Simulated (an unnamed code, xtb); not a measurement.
One start, two levels: CH6Cl2Si2 (intended: SMILES [SiH3][C@H](Cl)[SiH2]Cl), torsions set: Cl3-C2-Si4-Cl5 = 180 deg, H6-Si1-C2-Cl3 = -120 deg.

```xyz
11

Si    -0.7789    -1.0945     0.7666
C     -0.0462    -0.3058    -0.7588
Cl     1.1364    -1.4163    -1.4876
Si     0.7994     1.2928    -0.2910
Cl    -0.5911     2.6023     0.5675
H     -2.2339    -1.2268     0.6001
H     -0.4930    -0.2563     1.9406
H     -0.1867    -2.4264     0.9600
H     -0.8548    -0.0955    -1.4885
H      1.8663     1.0149     0.6822
H      1.3823     1.9116    -1.4910
```
Charge 0, spin multiplicity 1.

With GFN2-xTB in xtb the first stationary point (minimum) lies 26.13 kJ/mol below the start; the intended bonds are there; point group C1.

Question: What does PBE0/def2-TZVP, restricted (unnamed code) give from the same start?

Answer: The same connectivity: the first stationary point (minimum) lies 17.03 kJ/mol below the start; the intended bonds are there; point group C1.
Bond lengths (Å): Si1–C2 1.889, Si1–H6 1.485, Si1–H7 1.484, Si1–H8 1.484, C2–Cl3 1.803, C2–Si4 1.875, C2–H9 1.093, Si4–Cl5 2.060, Si4–H10 1.479, Si4–H11 1.479; angles (°): C2–Si1–H6 109.0, C2–Si1–H7 108.8, C2–Si1–H8 108.9, H6–Si1–H7 110.0, H6–Si1–H8 110.0, H7–Si1–H8 110.1, Si1–C2–Cl3 108.5, Si1–C2–Si4 117.2, Si1–C2–H9 110.0, Cl3–C2–Si4 103.6, Cl3–C2–H9 107.0, Si4–C2–H9 110.0, C2–Si4–Cl5 109.1, C2–Si4–H10 109.6 (the first ones only).  Bonds are judged by distance (1.2 times the sum of covalent radii, 1.32 for bridging hydrogen, 1.5 where pieces are held stiffly; atoms across a flat four-ring of two O, N, S or halogen bridges, and doubly bridged s-block atoms, are not joined).
